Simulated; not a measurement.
Th V, 86 electrons, occupied as [Xe] 4f14 5d10 6s1.75 6p6 7p0.25 (fractional occupations, a model configuration). Method: scalar-relativistic Kohn-Sham, OLYP, spin-unpolarised, spherical densities, finite nucleus; Fermi nuclear charge, rms radius 5.7848 fm; computed with a radial shooting solver on a logarithmic mesh with Libxc functionals.

Radial electron density D(r) = 4 pi r^2 rho(r):

| r (bohr) | D(r) (e/bohr) |
|---|---|
| 0.003175 | 75.60 |
| 0.003726 | 87.01 |
| 0.004338 | 97.87 |
| 0.005091 | 108.7 |
| 0.005974 | 118.0 |
| 0.007011 | 124.9 |
| 0.008162 | 128.5 |
| 0.009578 | 128.8 |
| 0.01124 | 125.8 |
| 0.01319 | 120.7 |
| 0.01535 | 115.9 |
| 0.01802 | 113.7 |
| 0.02115 | 117.2 |
| 0.02481 | 127.9 |
| 0.02889 | 143.5 |
| 0.0339 | 161.3 |
| 0.03978 | 173.6 |
| 0.04631 | 174.9 |
| 0.05435 | 164.5 |
| 0.06378 | 148.7 |
| 0.07485 | 139.1 |
| 0.08713 | 143.2 |
| 0.1023 | 158.0 |
| 0.12 | 168.2 |
| 0.1408 | 158.8 |
| 0.1639 | 133.0 |
| 0.1924 | 107.4 |
| 0.2258 | 101.9 |
| 0.2628 | 112.8 |
| 0.3084 | 119.6 |
| 0.3619 | 105.4 |
| 0.4247 | 76.45 |
| 0.4944 | 52.54 |
| 0.5802 | 40.52 |
| 0.6809 | 36.58 |
| 0.7991 | 31.60 |
| 0.9302 | 23.94 |
| 1.092 | 16.23 |
| 1.281 | 11.50 |
| 1.503 | 8.969 |
| 1.75 | 6.877 |
| 2.054 | 4.380 |
| 2.41 | 2.179 |
| 2.806 | 0.9135 |
| 3.293 | 0.3394 |
| 3.864 | 0.1474 |
| 4.534 | 0.07350 |
| 5.279 | 0.03324 |
| 6.195 | 0.01014 |
| 7.269 | 0.001908 |
| 8.531 | 0.0002062 |

D(r) has 4 maxima, at r = 0.00898, 0.0438, 0.122, 0.304 bohr, and minima at 0.0179, 0.0773, 0.215 bohr, inside which lie 1.84, 10.88, 30.01 electrons.

The run behind this took 0.17 s of wall time on one thread (processor not recorded).
